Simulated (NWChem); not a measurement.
```
         SMILES           formula       geometry optimised at
-  ------------  ----------------  --------------------------
A    [SH][GaH2]             GaH3S               PBE0/def2-SVP
B  C=C(F)C(=C)F            C4H4F2  B3LYP/6-31G* (spherical d)
C  CO[Si][SiH3]  CH6OSi2, singlet               PBE0/def2-SVP
D    CC1(Cl)CC1            C4H7Cl               PBE0/def2-SVP
```

Question: Rank by dipole moment, lowest first, as NWChem gives it at B3LYP/def2-SVP. Flexible species stand in one conformer each, which need not be the lowest.

Answer: B (0.00 D), A (1.09 D), D (1.73 D), C (2.00 D)
